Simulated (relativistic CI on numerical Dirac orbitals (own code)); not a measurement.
A reference radial Dirac CI calculation of Th⁸³⁺ gave the lowest total energy -14510.62503 Ha in 38 SCF steps, from this input:

```
atom Th  Z=90  charge=83  electrons=7
nucleus A=232  rms_radius_fm=5.7848
hamiltonian dirac-coulomb  breit=on  qed=on  c_scale=1
orbitals kli  potential=per-configuration
slater_scale 1
correlation none
mixing on
grid step=0.0125 r_max=2
scf mixing=0.4 start=green max_iterations=150 tolerance=2e-08 node_fill=0.05
configurations
  [He] 2s2 2p3
  [He] 2s 2p4
  [He] 2p5
  [He] 2s2 2p2 3s
  [He] 2p4 3s
end
```

One setting was then changed (and the iteration limit cut to 77), and the output read:

```
SCF 1: [He] 2s2 2p3
 iter      energy (Ha)   residual   last orbital (Ha)
    1    -14412.454713   3.19e+00  -1028.09801
    2    -14417.325868   1.91e+00   -989.80188
    3    -14420.037388   2.20e-02   -934.25593
SCF 2: [He] 2s 2p4
 iter      energy (Ha)   residual   last orbital (Ha)
    1    -14304.095183   3.26e+00  -1028.09801
    2    -14309.349872   1.95e+00   -989.01437
    3    -14312.261092   2.18e-02   -932.46671
SCF 3: [He] 2p5
 iter      energy (Ha)   residual   last orbital (Ha)
    1    -14192.894778   3.32e+00  -1028.09801
    2    -14198.607323   1.99e+00   -988.23029
    3    -14201.745958   2.42e-02   -930.62771
SCF 4: [He] 2s2 2p2 3s
 iter      energy (Ha)   residual   last orbital (Ha)
    1    -13892.075496   3.08e+00   -497.71006
    2    -13896.023287   1.84e+00   -481.16683
    3    -13898.247279   1.61e-02   -457.40706
SCF 5: [He] 2p4 3s
 iter      energy (Ha)   residual   last orbital (Ha)
    1    -13675.531161   3.21e+00   -497.71006
    2    -13680.204439   1.92e+00   -480.83188
    3    -13682.731485   2.02e-02   -456.65885
orbital energies (Ha): 1s -4408.8774  2s -1085.6177  2p1/2 -1069.0917  2p3/2 -934.2559
configuration averages (Ha): Dirac-Coulomb, Breit, QED
  2s2 2p3                     -14420.037388   18.857564   22.054347
  2s 2p4                      -14312.261092   19.123027   20.758255
  2p5                         -14201.745958   19.629861   19.461810
  2s2 2p2 3s                  -13898.247279   17.435789   22.219103
  2p4 3s                      -13682.731485   18.048357   19.606957
levels: no., configuration, term, J, E (cm-1), weight
   1 2s2 2p3                2P*  3/2              0.0  0.49
   2 2s2 2p3                4S*  3/2       28544751.5  0.56
   3 2s2 2p3                2D*  5/2       28719629.2  1.00
   4 2s2 2p3                2P*  1/2       29322980.7  1.00
   5 2s 2p4                 4P   5/2       32436555.6  0.68
   6 2s 2p4                 2S   1/2       33586996.1  0.66
   7 2s 2p4                 2P   3/2       33601292.3  0.54
   8 2s2 2p3                2P*  3/2       57978120.3  0.50
   9 2s 2p4                 4P   3/2       61312502.4  0.87
  10 2s 2p4                 2D   5/2       61668861.2  0.68
  11 2s 2p4                 2P   1/2       62446552.0  0.66
  12 2s 2p4                 2D   3/2       62482764.5  0.57
  13 2p5                    2P*  3/2       66787852.2  0.99
  14 2s 2p4                 4P   1/2       91251030.8  0.42
lowest total energy -14510.648756 Ha
end: converged
```

Q: Which setting was changed?
A. Breit term
B. QED terms
C. speed of light
D. SCF tolerance

A: D. The SCF tolerance 0.3. This setting is bad on purpose; its numbers may not be properties of the ion.
